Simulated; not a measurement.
Species: Er VIII. Configuration: [Kr] 4d10 4f10 5s1 5p4 (not the ground configuration).

All-electron calculation, Dirac Kohn-Sham, LDA (Slater exchange, VWN5 correlation), spin-unpolarised, spherical densities, finite nucleus; open shells are shared between the two j in proportion to 2j + 1; Fermi nuclear charge, rms radius 5.2516 fm. Program: a radial shooting solver on a logarithmic mesh with Libxc functionals.

Energy parts (eV):
| part | energy |
|---|---|
| total | -355792.49 |
| kinetic | 392541.25 |
| electron-nucleus | -873707.71 |
| Hartree | 132636.21 |
| exchange-correlation | -7262.24 |

Orbitals (lengths in bohr, moments of r in powers of bohr):
orbital     occ.  eigenvalue (eV)      <r^2>  <1/r>       <r^4>  small-component weight
1s1/2          2        -57356.16  0.0005688  77.48   8.668e-07                6.47e-02
2s1/2          2        -9725.911   0.008787  18.63   0.0001341                1.44e-02
2p1/2          2        -9273.832   0.006334  18.62  0.00008198                1.45e-02
2p3/2          4        -8358.012   0.007552  16.15   0.0001119                1.33e-02
3s1/2          2        -2266.506    0.05806  6.818    0.005096                4.65e-03
3p1/2          2        -2067.346    0.05369  6.738    0.004567                4.60e-03
3p3/2          4        -1875.063    0.06054  6.106    0.005758                4.26e-03
3d3/2          4        -1532.621    0.04767  5.994    0.004045                4.15e-03
3d5/2          6        -1490.557    0.04956  5.839    0.004344                4.05e-03
4s1/2          2        -536.2381     0.2908  2.863      0.1230                1.51e-03
4p1/2          2        -456.5100     0.3029  2.757      0.1371                1.43e-03
4p3/2          4        -412.7477     0.3403  2.538      0.1729                1.30e-03
4d3/2          4        -280.9269     0.3800  2.324      0.2330                1.13e-03
4d5/2          6        -272.9009     0.3942  2.270      0.2507                1.09e-03
4f5/2    4.28571        -112.2740     0.5938  1.815      0.7546                7.34e-04
4f7/2    5.71429        -110.9871     0.6068  1.795      0.7875                7.22e-04
5s1/2          1        -150.7386      1.496  1.163       3.169                3.71e-04
5p1/2    1.33333        -126.0821      1.740  1.068       4.351                3.21e-04
5p3/2    2.66667        -118.4062      1.932  1.001       5.334                2.94e-04

The highest occupied level is 4f7/2 at -110.99 eV. The electron density at the nucleus is 8.689e+05 e/bohr^3. The density falls to 0.001 e/bohr^3 at r = 2.66 bohr. Summed over all electrons, <r^2> = 22.43 bohr^2, which gives a Langevin (diamagnetic) susceptibility term of -17.8 x 10^-6 cm^3/mol.

Time and hardware: the run behind this needed 0.19 s of wall time on one thread (processor not recorded).
